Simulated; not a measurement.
CH$_{2}$FGaO. The species carries charge 0 and has multiplicity 1. The bonds changed during the relaxation, so this is another structure than the one it started from.

```
atom   x (Å)   y (Å)   z (Å)
  F1  -0.043   0.698  -1.167
  C2   0.480  -0.127  -0.155
  O3  -0.426  -0.288   0.829
 Ga4  -2.128   0.419   0.941
  H5   0.729  -1.077  -0.646
  H6   1.389   0.376   0.198
```

(1) What are the harmonic wavenumbers in cm⁻¹ at PBE0-D4/def2-TZVP (finite differences of forces, unscaled)? (Best estimate.)

(2) Is this a minimum?

(3) Give the ideal-gas thermochemistry at 298.15 K and 1 bar (rigid rotor, harmonic oscillator; point group Cs, symmetry number 1).

## Answers

(1) The calculation gave: 62, 116, 506, 574, 963, 1161, 1230, 1252, 1427, 1534, 3009, 3056.

(2) Yes, all 12 modes are real.

(3) Zero-point energy 89.1 kJ/mol; H(298) − E = 104.3 kJ/mol; entropy 313.8 J/(mol·K), of which translation 168.4, rotation 107.8, vibration 37.5; G(298) − E = 10.7 kJ/mol. Modes under 100 cm⁻¹ are hindered rotations or soft bends, so the harmonic entropy is rough.

Wall-clock times of runs on this molecule (6 atoms): PBE0-D4/def2-TZVP relaxation, 31 s; PBE0-D4/def2-TZVP vibrational analysis, 82 s. They ran on 2 threads of Arm Neoverse V1. The hosts were shared, so the times are rough. The program was a development build.
